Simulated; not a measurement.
C₂H₄GeO (`OC#[C][GeH3]`). Charge 0, multiplicity 1. The geometry is a stationary point of PBE0-D4/def2-TZVP. It is one conformer, not always the lowest.

```xyz
8

O     1.715    1.294   -1.822
C     0.923    0.701   -0.981
C     0.167    0.213   -0.176
Ge   -1.014   -0.555    1.078
H     2.201    0.643   -2.343
H    -0.817   -2.078    1.077
H    -0.713    0.004    2.475
H    -2.463   -0.223    0.692
```

(1) What is the dipole moment at r2SCAN/def2-TZVPP? (Estimate.)

(2) And with PBE, B3LYP, ωB97M-V? (An estimate is asked.)

(3) Give the Mulliken charges with r2SCAN, B3LYP, PBE in def2-TZVPP. (Estimate.)

Results:

(1) Computed: 2.00 D, with components (1.24, -0.83, -1.33) D in this frame, pointing from negative to positive charge.

(2) The program gave: PBE 1.96 D, B3LYP 1.90 D, ωB97M-V 1.89 D.

(3) The program gave:
```csv
atom,r2SCAN,B3LYP,PBE
O1,-0.28,-0.25,-0.21
C2,0.12,0.10,0.05
C3,-0.25,-0.22,-0.20
Ge4,0.20,0.16,0.13
H5,0.25,0.23,0.24
H6,-0.01,-0.01,-0.01
H7,-0.01,0.00,0.00
H8,-0.01,-0.01,0.00
```

B3LYP here is the variant with VWN-RPA as its local correlation; programs differ in this.

Wall times of runs on this molecule (8 atoms): PBE0-D4/def2-TZVPP single point, 3.2 s; B97M-V/def2-TZVPP single point, 9.5 s; PBE0-D4/def2-TZVP relaxation, 25 s; PBE0-D4/def2-TZVP vibrational analysis, 2.1 min. They ran on 2 threads of Arm Neoverse V2. The hosts were shared, so the times are rough. The program was a development build.
